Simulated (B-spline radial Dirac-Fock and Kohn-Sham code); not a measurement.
**Scattering functions of Cf¹¹⁺**

System: californium as Cf¹¹⁺ in the configuration 1s2 2s2 2p6 3s2 3p6 3d10 4s2 4p6 4d10 4f14 5s2 5p6 5d10 5f5 6s2 6p2.

Input of the calculation (task.json; shells as n, l, electrons):

```json
{"items": [{
  "Z": 98,
  "q": 11,
  "cfg": [[1, 0, 2], [2, 0, 2], [2, 1, 6], [3, 0, 2], [3, 1, 6], [3, 2, 10], [4, 0, 2], [4, 1, 6], [4, 2, 10], [4, 3, 14], [5, 0, 2], [5, 1, 6], [5, 2, 10], [5, 3, 5], [6, 0, 2], [6, 1, 2]],
  "A": 251,
  "rrms": 5.8435,
  "do": ["scatter"],
  "s": [0.0, 0.05, 0.1, 0.15, 0.2, 0.25, 0.3, 0.35, 0.4, 0.45, 0.5, 0.6, 0.7, 0.8, 0.9, 1.0, 1.1, 1.2, 1.4, 1.6, 1.8, 2.0, 2.5, 3.0, 3.5, 4.0, 5.0, 6.0],
  "pz": [0, 0.1, 0.2, 0.3, 0.4, 0.5, 0.6, 0.8, 1.0, 1.2, 1.4, 1.6, 1.8, 2.0, 2.5, 3.0, 4.0, 5.0, 7.0, 10.0, 15.0, 20.0, 30.0, 40.0, 60.0, 100.0],
  "hv_scatter": [2000, 17479.3, 20000, 30000, 50000, 100000, 200000, 500000]
}]}
```

Run with: `python xray_run.py task.json out`

Model: relativistic Hartree-Fock (Dirac-Fock) wave functions, averaged over the configuration. Program: a B-spline atomic structure program. f₀ is the Fourier transform of the spherical electron density, S the Waller-Hartree incoherent function, and s = sin θ/λ. The electron scattering factor follows from the Mott-Bethe formula f_e = 0.023934 Å⁻¹·(Z − f₀)/s².

```
s (Å⁻¹)      f₀       S  f_e (Å)
      0  87.000   0.000        –
   0.05  86.517   0.469  109.933
    0.1  85.110   1.787   30.851
   0.15  82.895   3.722   16.068
    0.2  80.043   5.991   10.745
   0.25  76.751   8.352    8.137
    0.3  73.215  10.649    6.591
   0.35  69.605  12.822    5.548
    0.4  66.054  14.866    4.779
   0.45  62.654  16.810    4.178
    0.5  59.459  18.680    3.690
    0.6  53.760  22.275    2.941
    0.7  48.941  25.700    2.396
    0.8  44.861  28.934    1.987
    0.9  41.366  31.973    1.673
      1  38.326  34.826    1.428
    1.1  35.637  37.486    1.234
    1.2  33.217  39.930    1.077
    1.4  28.964  44.136    0.843
    1.6  25.313  47.573    0.680
    1.8  22.207  50.517    0.560
      2  19.656  53.166    0.469
    2.5  15.450  58.998    0.316
      3  13.167  63.857    0.226
    3.5  11.486  67.664    0.169
      4   9.912  70.540    0.132
      5   7.257  74.550    0.087
      6   5.673  77.312    0.061
```

f₀ starts at the number of electrons, 87, and has fallen to half at s ≈ 0.84 Å⁻¹. The sum of ⟨r²⟩ over the electrons is 26.40 bohr². For an ion f_e diverges as s goes to zero, because of the net charge.
